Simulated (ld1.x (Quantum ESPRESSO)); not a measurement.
# Logarithmic derivatives: rhenium (Re), TM

| Property | Result |
| --- | --- |
| Element | rhenium (Re) |
| Generator | ld1.x (Quantum ESPRESSO) 7.5 |
| Type | norm-conserving Troullier–Martins (Kleinman–Bylander form) |
| Functional | Wu–Cohen |
| Relativity | scalar-relativistic |
| Frozen core | [Kr] 4d10 4f14 5s2 |
| Valence charge | 13 |
| Reference configuration | 5p6 5d5 6s2 6p0 |
| Partial waves | 5p (bound): rc 2.05 bohr; 5d (bound): rc 1.90 bohr; 6s (bound): rc 1.90 bohr |
| Local potential | the s channel |
| Core correction | a·sin(br)/r model core inside 1.20 bohr |

The phase is arctan(r·u′/u) with u = r·R(r), unwrapped; energies in Ry, scanned from -5 to 5 Ry. A pole is an energy at which the radial function vanishes at the test radius. The pseudo phase is shifted by a multiple of π to meet the all-electron one at the reference energy, and phase errors are pseudo minus all-electron; the curves can meet again beyond the range given. Levels narrower than the energy grid can be missing from the lists of poles.

Question: For each channel, where are the poles, and over which energies does the pseudopotential scatter like the atom?

Answer:

```tsv
channel	radius (bohr)	reference energy (Ry)	poles, all-electron	poles, pseudo	unbroken range about the reference energy with phases within 0.05 rad	phase error 1 Ry above the reference energy (rad)
s	2.26	-0.44	4.19	1.05	below 0.0	-0.236
p	2.26	-3.46	-3.21	-3.20	below -0.7	+0.012
d	2.26	-0.40	0.69	0.75	below 2.4	+0.011
```

Phases in the s channel:

```
E (Ry)  all-electron  pseudo
 -5.00         1.369   1.338
 -4.48         1.347   1.321
 -3.96         1.324   1.301
 -3.44         1.297   1.275
 -2.92         1.262   1.241
 -2.40         1.216   1.196
 -1.88         1.148   1.129
 -1.36         1.041   1.025
 -0.84         0.845   0.838
 -0.32         0.433   0.432
  0.20        -0.307  -0.415
  0.72        -0.902  -1.195
  1.24        -1.186  -1.847
  1.76        -1.331  -3.556
  2.28        -1.417  -4.223
  2.80        -1.475  -4.413
  3.32        -1.518  -4.508
  3.84        -1.551  -4.568
  4.36        -1.580  -4.611
  4.88        -1.605  -4.643
```

The calculation behind this took 2.3 s (wall time) on one thread (processor not recorded).
